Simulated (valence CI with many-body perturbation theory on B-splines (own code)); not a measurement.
Forbidden lines of Rf³⁸⁺

Computed by configuration interaction combined with many-body perturbation theory (CI+MBPT): six valence electrons over a frozen Dirac-Fock core [Kr] 4d10 4f14, a basis of 9 s, 9 p, 8 d, 6 f, 3 g, 1 h functions for each j, with the one-electron correlation potential Σ1 (screened to all orders), the two-electron term Σ2, the three-electron term Σ3, Breit, model QED; selected single and double excitations, second order for the rest, scaled by the run's own slope (own B-spline code, finite nucleus).

No measured spectrum was set against this ion. As an estimate, large intervals hold to a few tenths of a per cent, small ones and those within an open d or f shell to about a per cent. Among the levels kept, up to 340 cm⁻¹ of a level comes from second order outside the variational space, and about a tenth of that is noise between levels of different J, which matters for small intervals. The list stops below the first excitations out of the core. The start configuration was taken from a lighter ion of the sequence.

Lines 1 to 11 of 11 in falling wavelength, among levels below 284.48 eV, chosen from the decays that carry over 1 % of a level's rate. Wavelengths and rates use the calculated energies. Electric multipoles are in the length gauge, E1 and E2 with the static RPA response of the core. S is in atomic units (e²a₀⁴ for E2 and M2, e²a₀⁶ for E3), for M1 in squared Bohr magnetons. Weak lines are less certain than strong ones. Lines between different terms over intervals too small for the method are left out, as are lines whose strength nearly cancels.

Levels are named by their leading jj configuration (3d3/2^4 stands for four electrons in 3d with j = 3/2), which in mixed levels can hold well under half, so a name can repeat and another be missing.

```
λ vac (Å)                           Upper                           Lower  Type   A (s⁻¹)  S (a.u.)
     6089  (5s^2 5p1/2^2 5p3/2 5d3/2) J=0  (5s^2 5p1/2^2 5p3/2 5d3/2) J=2    E2  1.15e-02  8.62e-02
     1808      (5s^2 5p1/2^2 5p3/2^2) J=0      (5s^2 5p1/2^2 5p3/2^2) J=2    E2  5.01e+00  8.64e-02
    484.4  (5s^2 5p1/2^2 5p3/2 5d5/2) J=4  (5s^2 5p1/2^2 5p3/2 5d3/2) J=3    M1  1.02e+05  3.86e+00
    86.48  (5s^2 5p1/2^2 5p3/2 5d3/2) J=0      (5s^2 5p1/2^2 5p3/2^2) J=2    M2  3.91e-01  1.69e-09
    82.58        (5s^2 5p1/2 5p3/2^3) J=1      (5s^2 5p1/2^2 5p3/2^2) J=0    M1  1.01e+07  6.30e-01
    80.84        (5s^2 5p1/2 5p3/2^3) J=2      (5s^2 5p1/2^2 5p3/2^2) J=0    E2  2.13e+06  3.28e-02
    78.97        (5s^2 5p1/2 5p3/2^3) J=1      (5s^2 5p1/2^2 5p3/2^2) J=2    M1  2.79e+07  1.53e+00
    78.97        (5s^2 5p1/2 5p3/2^3) J=1      (5s^2 5p1/2^2 5p3/2^2) J=2    E2  5.98e+06  4.92e-02
    77.38        (5s^2 5p1/2 5p3/2^3) J=2      (5s^2 5p1/2^2 5p3/2^2) J=2    M1  1.70e+07  1.46e+00
    77.38        (5s^2 5p1/2 5p3/2^3) J=2      (5s^2 5p1/2^2 5p3/2^2) J=2    E2  8.86e+06  1.10e-01
    72.94  (5s^2 5p1/2^2 5p3/2 5d5/2) J=4      (5s^2 5p1/2^2 5p3/2^2) J=2    M2  1.09e+04  1.80e-04
```

Run time: the calculation behind this took 8.8 min on one thread of Intel Xeon at 2.3 GHz. The host was shared with other jobs.
